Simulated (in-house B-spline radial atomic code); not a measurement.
Hs IX (Hs8+): [Ne] 3s2 (3p1/2)1 (3p3/2)4 3d10 4s2 4p6 4d10 4f14 5s2 5p6 5d10 5f14 6s2 6p6 6d1 (with a hole in an inner shell)

All numbers are computed (Dirac-Hartree-Fock, average of the jj configuration; Fermi nucleus of rms radius 5.96664 fm) with a B-spline radial code for spherical atoms, not measured.

Effective charges: Z_r = [3n² - l(l+1)]/(2<r>) from the radius, Z_e = n√(-2ε) from the energy, and Slater's rules. Values are occupation-weighted means over j. An effective charge above Z reflects the relativistic contraction of the inner shells.

| shell | electrons | ε (eV) | <r> (bohr) | Z_r | Z_e | Slater |
| --- | --- | --- | --- | --- | --- | --- |
| 1s | 2 | -174840 | 0.01052 | 142.64 | 113.36 | 107.70 |
| 2s | 2 | -35336 | 0.04314 | 139.07 | 101.92 | 103.85 |
| 2p | 6 | -28398 | 0.04232 | 118.15 | 91.37 | 103.85 |
| 3s | 2 | -9598 | 0.1135 | 118.90 | 79.68 | 97.10 |
| 3p | 5 | -7409.9 | 0.1233 | 101.38 | 70.01 | 97.10 |
| 3d | 10 | -6010.4 | 0.1128 | 93.06 | 63.05 | 87.85 |
| 4s | 2 | -2834.1 | 0.2432 | 98.68 | 57.73 | 81.10 |
| 4p | 6 | -2190.8 | 0.2658 | 86.53 | 50.76 | 81.10 |
| 4d | 10 | -1563.6 | 0.2774 | 75.69 | 42.88 | 69.85 |
| 4f | 14 | -1029.9 | 0.2637 | 68.26 | 34.80 | 58.45 |
| 5s | 2 | -810.66 | 0.487 | 77.01 | 38.59 | 51.35 |
| 5p | 6 | -593.24 | 0.5499 | 66.37 | 33.02 | 51.35 |
| 5d | 10 | -367.76 | 0.6295 | 54.81 | 26.00 | 37.85 |
| 6s | 2 | -231.2 | 1.006 | 53.68 | 24.73 | 19.35 |
| 5f | 14 | -171.52 | 0.7607 | 41.41 | 17.75 | 26.45 |
| 6p | 6 | -166.55 | 1.192 | 44.46 | 20.99 | 19.35 |
| 6d | 1 | -107.01 | 1.528 | 33.39 | 16.83 | 9.00 |

The least bound orbital is 6d5/2 at -105.7 eV, and it is also the most diffuse (<r> = 1.551 bohr). The part-filled 3p shell lies below the filled 6p shell in orbital energy.

For the 1s electron the small component carries 18.8 % of the norm, the zero-frequency Breit interaction raises the level by 903.4 eV, self-energy by 702.9 eV, and vacuum polarisation lowers it by 229.7 eV.

Run time: the calculation behind this needed 0.81 s (wall time) on one thread (processor not recorded).
